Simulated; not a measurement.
Reactions of `O[CH]([SiH3])[GeH3]`.

Isolated molecules relaxed with PBE0-D4/def2-TZVP; ΔE leaves out vibrations. CCSD(T)/CBS adds triple-zeta CCSD(T) − MP2 to the extrapolated MP2 energy (def2 sets, frozen cores). This one scheme is used for every species. For Ga, Ge outer-core shells are correlated without core-valence functions, which leaves a few kJ/mol of doubt a bond. Scalar relativity is left out up to krypton. One conformer a species, not always the lowest.

Order these by ΔE at CCSD(T)/CBS, lowest first. (An estimate is asked.)
A. `O[CH]([SiH3])[GeH3]` + `[OH][Ga]([F])[F]` → `[F][Ga]([F])[O][SiH3]` + `O[CH2][GeH3]`
B. `O[CH]([SiH3])[GeH3]` + `FC1O[SiH2]1` → `F[C@H]1O[Si@H]1[SiH3]` + `O[CH2][GeH3]`
C. `O[CH]([SiH3])[GeH3]` + CH₃SH → `CSC(O)[SiH3]` + GeH₄
D. `O[CH]([SiH3])[GeH3]` + `C=C(F)S` → `C=C(F)S[SiH3]` + `O[CH2][GeH3]`
E. `O[CH]([SiH3])[GeH3]` + `OBOCF` → `FCOBO[SiH3]` + `O[CH2][GeH3]`
F. `O[CH]([SiH3])[GeH3]` + `CC(=N)O` → `C/C(O)=N\[SiH3]` + `O[CH2][GeH3]`

A (-105.7 kJ/mol), E (-96.0 kJ/mol), D (-69.7 kJ/mol), F (-53.7 kJ/mol), B (-15.7 kJ/mol), C (+13.5 kJ/mol).

Largest T1 diagnostic: 0.016, for `F[C@H]1O[Si@H]1[SiH3]`.

Wall-clock times of runs on species here (5 to 13 atoms): PBE0-D4/def2-TZVP relaxation (15 runs), 2.5 s to 2.1 min each; PBE0-D4/def2-TZVP vibrational analysis (10 runs), 7.5 s to 2.3 min each. They ran on 2 to 4 threads of various AMD EPYC, Arm Neoverse and Intel Xeon processors (where recorded). Some hosts were shared, and the program was a development build.
